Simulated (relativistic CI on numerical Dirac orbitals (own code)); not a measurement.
# Fm⁴⁺: 5f valence photoemission

Computed with this model: Dirac-Coulomb-Breit CI, separate exchange-only KLI orbitals for each configuration, a model potential for QED, multiplet model of photoemission in the sudden approximation, unscaled Slater integrals; configurations [Rn] 5f10 → [Rn] 5f9; 80 K; Lorentzian 0.2 eV and Gaussian 0.3 eV FWHM. Energies are those of the free ion, without screening or charge transfer. The energies are binding energies and can lie tens of eV above those of solids. S is read from ⟨S²⟩ = S(S + 1).

Field parameters in Wybourne normalisation. The field is a parameter set, without covalency.

Computed curve for C2v, B20 = -330, B22 = 330, B40 = 1620, B42 = 1960, B44 = -1750, B60 = -1170, B62 = 1210, B64 = -2010, B66 = 1830 cm⁻¹, scaled to 100 at the maximum (points under 2 are left out and the grid is thinned):

Energy (eV), Intensity and a bar:
```
     54.7        2.1 
     54.8        2.6 
     55.0        4.4 #
     55.1        6.3 #
     55.3       18.2 #####
     55.4       34.4 ##########
     55.6       78.5 #########################
     55.7       78.4 #########################
     55.8       58.4 ##################
     56.0       19.1 #####
     56.1       11.6 ###
     56.3        7.7 ##
     56.4        8.4 ##
     56.6       18.7 #####
     56.7       32.3 ##########
     56.8       49.5 ###############
     57.0       58.0 ##################
     57.1       43.8 #############
     57.3       19.9 ######
     57.4       18.7 #####
     57.5       21.6 ######
     57.7       20.9 ######
     57.8       16.1 #####
     58.0       13.8 ####
     58.1       18.9 #####
     58.3       31.5 #########
     58.4       29.7 #########
     58.5       23.1 #######
     58.7       17.2 #####
     58.8       23.8 #######
     59.0       64.1 ####################
     59.1       88.1 ############################
     59.3       95.2 ##############################
     59.4       77.8 ########################
     59.5       55.9 #################
     59.7       22.4 #######
     59.8       13.8 ####
     60.0        7.1 ##
     60.1        6.6 #
     60.3        7.1 ##
     60.4        6.5 #
     60.5        5.7 #
     60.7        6.6 #
     60.8        7.9 ##
     61.0        7.6 ##
     61.1        6.3 #
     61.2        5.3 #
     61.4        4.1 #
     61.5        3.2 
     61.8        2.1 
     61.9        2.4 
     62.1        2.7 
     62.2        2.3 
     62.9        2.3 
     63.1        3.6 
     63.2        3.6 
     63.4        2.5 
     63.5        2.1 
     64.0        2.4 
     64.1        2.2
```

The ground state has S = 1.82, and the centroid lies at 58.06 eV.
